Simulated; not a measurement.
Consider the ligand exchange at a B–O bond: `CBOC(C)=O` + `O=CO` → `CBOC=O` + acetic acid.

Calculated with an electronic-structure code (gas phase, PBE0-D4/def2-TZVP geometries, no zero-point term in ΔE). CCSD(T)/CBS is the MP2 limit (def2-TZVPP, def2-QZVPP) plus CCSD(T) − MP2 in def2-TZVPP, frozen cores. This one scheme is used for every species. Each species was taken in one conformer, which may not be the lowest.

| species | CCSD(T)/CBS(def2) energy (Eh) |
| --- | --- |
| `CBOC(C)=O` | -293.56968 |
| `O=CO` | -189.60296 |
| `CBOC=O` | -254.29681 |
| `CC(=O)O` | -228.87529 |

(1) Work out ΔE.

(2) What do rigid-rotor, harmonic-oscillator terms from PBE0-D4/def2-TZVP frequencies (298.15 K, 1 bar) make of the CCSD(T)/CBS value? (Best estimate.)

Largest T1 diagnostic among the species: 0.016.

## Answers

(1) ΔE = (-254.29681) + (-228.87529) − (-293.56968) − (-189.60296) = 0.00054 Eh = +0.3 kcal/mol.

(2) The calculation gave: ΔZPE = +0.1 kcal/mol, ΔH = +0.4 kcal/mol, ΔS = 4 J/(mol·K), ΔG = +0.1 kcal/mol.

Leaving LDA and LC-ωPBE aside and taking each functional with its dispersion term where it has one, the values, not all of them listed here, spread over 0.5 kcal/mol, from PBE-QIDH to revPBE-D4.

Wall-clock times of runs on species here (5 to 13 atoms): revPBE-D4/def2-TZVPP single point (4 runs), 0.85 to 1.7 s each on 2 to 4 threads; CCSD(T)/def2-QZVPP single point, 8 min on 2 threads. They ran on various AMD EPYC and Intel Xeon processors (where recorded). Some hosts were shared, so the times are rough. The program was a development build.
